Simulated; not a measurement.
Born–Oppenheimer molecular dynamics of BClFH2N (6 atoms, charge 0, multiplicity 1). It starts from a relaxed structure.

Method: RKS B3LYP-D4/def2-SVP.

```yaml
ensemble: NVT, Langevin thermostat
time_step: 0.25 fs
steps_asked: 300
set_temperature: 50 K
friction: 0.001 /fs
seed: 907926
```

First frame:

```xyz
6
Properties=species:S:1:pos:R:3
B 0.020 -0.011 0.076
N 0.015 0.001 1.468
H -0.844 -0.072 2.001
H 0.858 0.083 2.021
Cl 1.539 0.119 -0.840
F -1.119 -0.121 -0.606
```

Problem. What does the run give?

Solution. The run went to its last step.

```
steps done                                               : 300
time covered                                             : 75 fs
mean temperature over the second half                    : 23 K
spread of the potential energy over the second half      : 0.7 meV per atom
mean potential energy of the second half above the start : 2.9 meV per atom
```

The mean temperature of the second half is 53 % below the set value. A run of 0.075 ps of so small a system gives no equilibrium averages.

Problem. What happens to the structure?

Solution. The same pairs are bonded in the first frame and the last. Pairs count as bonded within 1.25 times the sum of covalent radii (0.12 Å more for H–H). The details hang on the random start.

Problem. How do temperature and energy run in time?

Solution. 
```
time (fs)  T (K)  potential energy less start (eV)
        0     42                             0.000
      2.5     29                             0.009
        5     16                             0.018
      7.5     13                             0.021
       10     22                             0.013
     12.5     22                             0.014
       15     15                             0.019
     17.5     10                             0.024
       20     15                             0.020
     22.5     27                             0.012
       25     30                             0.010
     27.5     29                             0.010
       30     23                             0.016
     32.5     23                             0.016
       35     18                             0.020
     37.5     22                             0.017
       40     20                             0.019
     42.5     20                             0.018
       45     16                             0.022
     47.5     23                             0.018
       50     29                             0.013
     52.5     36                             0.010
       55     35                             0.009
     57.5     28                             0.014
       60     28                             0.015
     62.5     21                             0.019
       65     21                             0.019
     67.5     18                             0.022
       70     19                             0.020
     72.5     16                             0.023
       75     17                             0.022
```

Run time: 11 min on 1 thread of Arm Neoverse V1 (shared host), peak memory 0.12 GiB.
